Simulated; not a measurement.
Computed with an electronic-structure code on PBE0-D4/def2-TZVP structures; ΔE is electronic, products minus reactants. CBS: MP2 limit from def2 TZ/QZ plus the TZ coupled-cluster correction, frozen cores. DFT in def2-TZVPP. Each species was taken in one conformer, which may not be the lowest.

Consider the isomerisation: `N=CC(F)([SiH3])S` → `FC1NC[SiH2]S1`.

```tsv
level	ΔE (kJ/mol)
PBE0-D4	-171.3
MP2/def2-TZVPP	-161.2
```

Q: What does CCSD(T)/CBS give? (Best estimate.)

A: The calculation gave: -153.8 kJ/mol. The listed levels differ from it by -17.5, -7.4 kJ/mol.

Largest T1 diagnostic among the species: 0.013.

From PBE to PBE0 (25 % exact exchange), in def2-TZVPP and without D4, ΔE moves by −15.9 kJ/mol.

CCSD(T)/CBS has its own doubt, a few kJ/mol and more with outer-core shells, so smaller differences from it don't rank the levels.

Wall-clock times of runs on species here: PBE0-D4/def2-TZVP relaxation (2 runs), 29 to 31 s each. They ran on one NVIDIA H100 GPU, with 2 threads of AMD EPYC 7R13. Shared hosts and GPUs; development build.
